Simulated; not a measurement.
Reactions of C₄H₈O₂, SMILES `C=COCOC`.

Isolated molecules relaxed with PBE0-D4/def2-TZVP; ΔE leaves out vibrations. CBS: MP2 limit from def2 TZ/QZ plus the TZ coupled-cluster correction, frozen cores. This one scheme is used for every species. Functionals use def2-TZVPP. B3LYP here is the variant with VWN-RPA as its local correlation; programs differ in this. No spin–orbit coupling; open shells (•) take unrestricted orbitals. One conformer a species, not always the lowest.

| reaction | ωB97X-V (kJ/mol) | PBE-D4 (kJ/mol) | B3LYP-D4 (kJ/mol) | B2PLYP (kJ/mol) |
| --- | --- | --- | --- | --- |
| `C=COCOC` → `CCC(=O)OC` | -173 | -170 | -164 | -169 |
| `C=COCOC` → 1,4-dioxane | -68 | -54 | -44 | -47 |
| `C=COCOC` → `CC1OCCO1` | -97 | -81 | -71 | -76 |
| `C=COCOC` + `CCC(C)C(C)C` → `CC[C@@H](C)[C@H](C)CC` + `C=COCO` | -33 | -34 | -30 | -31 |
| `C=COCOC` + H₂O → `C=COCO` + CH₃OH | 18 | 17 | 19 | 17 |
| `C=COCOC` + `CB(O)S` → `C=COB(C)S` + `COCO` | 13 | 12 | 10 | 11 |
| `C=COCOC` → `CCCC(=O)O` | -210 | -208 | -199 | -205 |
| `C=COCOC` + `BN` → `BNCOC=C` + CH₃OH | 8 | 6 | 8 | 7 |
| `C=COCOC` → `[CH2]` (triplet) + `C=COCO` | 412 | 404 | 395 | 391 |
| `C=COCOC` → `[CH2]OC=C`• + `C[O]`• | 389 | 376 | 364 | 377 |

(1) Give the CCSD(T)/CBS values in the same order. (Estimate.)

Largest T1 diagnostic: 0.019, for `C[O]`•.

## Answers

(1) Computed: -166, -59, -87, -38, 22, 11, -207, 4, 397, 404 kJ/mol.

Wall times of runs on species here (3 to 26 atoms): PBE-D4/def2-TZVPP single point (18 runs), 0.25 to 6 s each on 2 to 6 threads, plus one NVIDIA H100 GPU for 6 of the runs; PBE0-D4/def2-TZVP vibrational analysis (9 runs), 0.8 s to 2.1 min each on 2 to 4 threads, plus one NVIDIA H100 GPU for 2 of the runs. They ran on various AMD EPYC, Arm Neoverse and Intel Xeon processors (where recorded). Some hosts and some GPUs were shared, and the program was a development build.
